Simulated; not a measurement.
The gradient vanishes at this geometry of CH3Si (point group Cs).

```xyz
5

C     -0.1438     0.0286     0.0329
Si     1.7546     0.0109     0.1028
H     -0.3640    -0.5987    -0.8583
H     -0.5973     1.0130    -0.1613
H     -0.6495    -0.4536     0.8838
```
Charge 0, spin multiplicity 2.

Q: Is this stationary point a minimum or a saddle point for PBE-D3(BJ)/def2-TZVP, unrestricted as run? Give the evidence from the Hessian.

A: Minimum. Vibrational wavenumbers (cm⁻¹): 474, 587, 664, 1184, 1286, 1384 (the lowest ones). The finite-difference Hessian keeps the D3 coordination weights fixed. At this point <S²> = 0.76.
